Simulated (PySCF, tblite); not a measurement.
Isomers of C5H7O2S (doublet state). Computed with GFN2-xTB (tblite): harmonic, unscaled wavenumbers at the GFN2-xTB geometry, gas phase. This tight-binding method is rough: wavenumbers can miss measured ones by several per cent, in bad cases by 10 to 20. One conformer each. Open shells enter through the occupations alone, without spin polarisation, and single modes of such species can be off by tens of per cent.

Electronic energies: B3LYP/pcH-1 single points on the GFN2-xTB geometries (PySCF, gas phase).

| SMILES | electronic energy, lowest = 0 (kJ/mol) |
| --- | --- |
| [CH2]OC1=C([S@](C)=O)C1 | 277.5 |
| CC1=CS(=O)(=O)C[CH]1 | 0.0 |
| C[C@H]1C=C[CH]S1(=O)=O | 6.2 |

**Question.** How do GFN2-xTB zero-point energies change the relative energies?

**Answer.** 
```
                 SMILES  ZPE (kJ/mol)  of it from modes above 1550 cm⁻¹  electronic (kJ/mol)  with ZPE, lowest = 0 (kJ/mol)  lowest mode (cm⁻¹)  rings
   CC1=CS(=O)(=O)C[CH]1         285.8                             127.8                  0.0                            0.0                  25      1
 C[C@H]1C=C[CH]S1(=O)=O         287.3                             128.1                  6.2                            7.8                  49      1
[CH2]OC1=C([S@](C)=O)C1         275.6                             139.7                277.5                          267.3                  29      1
```

The zero-point energies span 11.7 kJ/mol, from `[CH2]OC1=C([S@](C)=O)C1` to `C[C@H]1C=C[CH]S1(=O)=O`. The order is unchanged.

**Question.** And how do the electronic energies of GFN2-xTB itself compare?

**Answer.** `CC1=CS(=O)(=O)C[CH]1` 0.0; `C[C@H]1C=C[CH]S1(=O)=O` 6.2; `[CH2]OC1=C([S@](C)=O)C1` 270.3 kJ/mol, lowest = 0. Against the energies above, taken from the same isomer `CC1=CS(=O)(=O)C[CH]1`, the largest difference is 7.2 kJ/mol.

Wall times with 15 atoms in the input: PySCF (3 runs), 47 s to 1.8 min each. They ran on one thread of various AMD EPYC and Arm Neoverse processors. Each time covers all that its run computed. The hosts were shared with other jobs, which can slow a run.
